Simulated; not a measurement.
Task: Cm55+, 41 electrons, occupied as [Kr] 4d5. Calculated with a radial shooting solver on a logarithmic mesh with Libxc functionals: Dirac Kohn-Sham, exchange-only PBE, spin-unpolarised, spherical densities, finite nucleus; open shells fill j = l - 1/2 first; Fermi nuclear charge, rms radius 5.8153 fm.

Spin-orbit splittings of the eigenvalues, e(l+1/2) - e(l-1/2), with zeta = 2 splitting/(2l+1) and mean radii in bohr:

| shell | occ. | splitting (eV) | zeta (eV) | <r> j=l-1/2 | <r> j=l+1/2 |
|---|---|---|---|---|---|
| 2p | 6 | ? | ? | 0.04252 | 0.05329 |
| 3p | 6 | 1133 | 755.2 | 0.1279 | 0.1463 |
| 3d | 10 | 225.9 | 90.34 | 0.1257 | 0.1311 |
| 4p | 6 | 370.6 | 247.1 | 0.2720 | 0.2997 |
| 4d | 5 | 74.08 | 29.63 | 0.2867 | 0.2941 |

Estimate the 2p splitting.

Result: 4742 eV (zeta = 3162 eV).

Time and hardware: the calculation behind this took 0.09 s (wall time) on one thread (processor not recorded).
